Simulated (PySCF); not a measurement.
**Heavy-atom effects in SMILES [N]#[Mo]([F])([F])[F], F3MoN**

Bonds: Mo1-N2 1.611 Å, Mo1-F3 1.838 Å, Mo1-F4 1.838 Å, Mo1-F5 1.838 Å.

Method: GIAO shieldings at PBE0/pcJ-1 (dyall-v2z on Mo), no solvent, finite nuclei, structure from PBE0-D3(BJ)/def2-SVP; PySCF 2.14 with density-fitted X2C routines.

Equivalent atoms are averaged.

Isotropic shieldings, without relativity:
```csv
atoms,σ (ppm)
Mo1,-1039
F3/F4/F5,-13.3
N2,-785.2
```

(1) How do these values change with scalar relativity and with spin–orbit coupling?

(2) How much does spin–orbit coupling lower the total energy, and what happens to the HOMO–LUMO gap?

Answers

(1) 
```csv
atoms,place against the nearest atom past Zn,scalar change,spin change,"σ, full (ppm)"
Mo1,itself,+198,+406,-435
F3/F4/F5,bonded,+24.4,+9.3,20.4
N2,bonded,+30.2,-2.4,-757.3
```

Scalar change: spin-free X2C less non-relativistic. Spin change: spin–orbit X2C less spin-free X2C; at a heavy nucleus it also holds the spin-dependent field terms, which shield all compounds of the element alike (a few ppm at F already).

(2) With screened-nuclear spin–orbit coupling the energy falls by 7.1 eV, nearly all of it in the cores of the heavy atoms; the gap goes from 6.79 to 6.72 eV.

Run times: 3 timed runs behind this (PBE0/pcJ-1 Mo:dyall-v2z NMR shielding; inputs of 5 atoms) needed 70 s to 5.8 min of wall time each, on one thread of Arm Neoverse N1. The hosts were shared, so the times are rough.
